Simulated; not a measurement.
# C2H2 ··· SiH3Cl

The pair of C2H2 (SMILES C#C, atoms 1–4) and SiH3Cl (SMILES [SiH3]Cl, atoms 5–9), both closed shells, in one local arrangement (a lower one may exist), relaxed at PBE0-D4/def2-TZVP:

```xyz
9
angstrom
C 0.7537 -0.0456 -1.8848
C -0.2147 0.5566 -2.2499
H 1.6098 -0.5819 -1.5470
H -1.0734 1.0919 -2.5813
Si -0.3330 -0.1402 1.6541
Cl 1.4834 -1.1021 1.5171
H -0.7546 -0.1898 3.0737
H -1.3104 -0.8509 0.8016
H -0.1609 1.2619 1.2166
```

Program: an electronic-structure code. Basis: def2-TZVPPD, with def2-QZVPPD for the basis limit. Cores are frozen in the correlated methods. B3LYP uses VWN-RPA correlation. Extrapolation: Hartree–Fock as exp(−7.88 √X), correlation as X^−2.97. Interaction energies count from these two fragments, frozen as in the pair, with the counterpoise correction; negative means bound.

Q: What is the interaction energy by CCSD(T) at an estimated basis limit (MP2 extrapolated from triple and quadruple zeta, plus CCSD(T) − MP2 in triple zeta)? (To be estimated.)

A: By the calculation: -7.5 kJ/mol. Hartree–Fock alone gives 1.3 kJ/mol at the basis limit, so without correlation the pair would not bind at this distance. It counts from the two fragments frozen as in the pair.

The same quantity by other methods in triple zeta, and each one's difference from that estimate:
| method | E_int (kJ/mol) | difference |
| --- | --- | --- |
| PBE-D4 | -8.7 | -1.2 |
| revPBE-D4 | -7.9 | -0.4 |
| BLYP-D4 | -7.5 | 0.0 |
| r2SCAN-D4 | -7.5 | 0.0 |
| B97M-V | -7.6 | -0.1 |
| PBE0-D4 | -8.5 | -1.1 |
| B3LYP-D4 | -8.1 | -0.7 |
| HSE06-D4 | -8.5 | -1.0 |
| wB97X-V | -7.9 | -0.4 |
| wB97M-V | -7.8 | -0.4 |
| B2PLYP | -2.6 | 4.9 |
| HF | 1.4 | 8.8 |
| MP2 | -7.1 | 0.3 |
| CCSD | -4.9 | 2.6 |
| CCSD(T) | -6.0 | 1.4 |
Differences are method less estimate.

Q: Which atoms make the shortest contact between the fragments?

A: H3 and Cl6, 3.11 Å apart.

Basis-set superposition shift (counterpoise-corrected less uncorrected): CCSD(T) 2.1; MP2 2.1; HF 0.4; PBE0-D4 0.4; wB97M-V 0.4 kJ/mol.

No T1 diagnostic of these runs exceeds 0.014.

For scale, one of the runs: CCSD(T)/def2-TZVPPD, 258 basis functions, launched by `dft run in.yaml --threads 4 --pin off --events-out ev --progress --plain --max-ram 9574MiB`. The run took 2.1 min on 4 CPU threads of an Arm Neoverse V1 (shared host), with 5.6 GiB of host memory at its peak.
